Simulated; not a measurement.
Start from `C[CH](C)[GaH2]` and change one atom or group to get `C[CH](C)[GaH][CH](C)C`.

PBE0-D4/def2-TZVP geometries, multiplicity 1. Each molecule was computed in one conformer, which needn't be the lowest.

Scalar relativity is left out up to krypton.

```json
{"property": "HOMO–LUMO gap (PBE/def2-TZVPP) / eV", "`C[CH](C)[GaH2]`": "3.76"}
{"property": "size of the dipole moment (PBE/def2-TZVPP) / D", "`C[CH](C)[GaH2]`": "0.82"}
{"property": "HOMO energy (PBE/def2-TZVPP) / eV", "`C[CH](C)[GaH2]`": "-6.02"}
{"property": "HOMO–LUMO gap (PBE0/def2-TZVPP) / eV", "`C[CH](C)[GaH2]`": "5.73"}
{"property": "HOMO–LUMO gap (ωB97M-V/def2-TZVPP) / eV", "`C[CH](C)[GaH2]`": "9.55"}
{"property": "LUMO energy (PBE/def2-TZVPP) / eV", "`C[CH](C)[GaH2]`": "-2.27"}
```

(1) Give the same properties after the change, and the shifts. (Estimate.)

Results:

(1) The program gave:
| property | `C[CH](C)[GaH][CH](C)C` | shift |
| --- | --- | --- |
| HOMO–LUMO gap (PBE/def2-TZVPP) / eV | 3.62 | -0.14 |
| size of the dipole moment (PBE/def2-TZVPP) / D | 0.77 | -0.05 |
| HOMO energy (PBE/def2-TZVPP) / eV | -5.50 | 0.52 |
| HOMO–LUMO gap (PBE0/def2-TZVPP) / eV | 5.57 | -0.16 |
| HOMO–LUMO gap (ωB97M-V/def2-TZVPP) / eV | 9.33 | -0.22 |
| LUMO energy (PBE/def2-TZVPP) / eV | -1.88 | 0.39 |

With PBE0 the HOMO rises by 0.55 eV and the LUMO rises by 0.39 eV, so the gap narrows by about 0.16 eV. PBE moves the HOMO by 0.52 eV and ωB97M-V by 0.56 eV. Dipoles are sizes alone; their direction can turn.

Positive LUMOs are unbound, so they and the gaps depend on the basis.

Wall-clock times of runs on species here (13 to 22 atoms): PBE0-D4/def2-TZVPP single point (2 runs), 3 to 9.5 s each on 4 to 5 threads, plus one NVIDIA H100 GPU for one of the runs; PBE0-D4/def2-TZVP vibrational analysis, 2.5 min on 4 threads. They ran on AMD EPYC 7R13 or Arm Neoverse V2. The hosts and some GPUs were shared with other jobs. The program was a development build.
